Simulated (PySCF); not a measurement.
## Vertical ionisation from total energies

System: F₂O₂W (SMILES [O]=[W](=[O])([F])[F]), singlet, at a GFN2-xTB geometry (such geometries of metal compounds can be far from the true shape) (core potentials on W). Level: PySCF with TPSS/def2-SVP. Sums are taken with unrounded values, so a last digit can differ.

Total energies at one geometry, open shells unrestricted:

```
state                          E (Eh)
-------------------------  ----------
charge +0, multiplicity 1  -417.21092
charge +1, multiplicity 2  -416.77738
charge +0, multiplicity 3  -417.04300
```

The neutral's highest filled level lies at -8.16 eV.

### Question
Work out the vertical ionisation energy, the singlet-triplet gap and compare with the orbital energy.

### Answer
IP = E(+1) - E(0) = 0.43354 Eh × 27.2114 eV/Eh = 11.80 eV. The triplet lies 0.16792 Eh = 4.57 eV above the singlet. The orbital estimate -ε(HOMO) = 8.16 eV lies 3.64 eV below this method's own energy difference; for the exact functional the two agree, and approximate functionals with little or no exact exchange put the level too high. All are values of this method in this basis, for the states on which the SCF converged; none is measured.
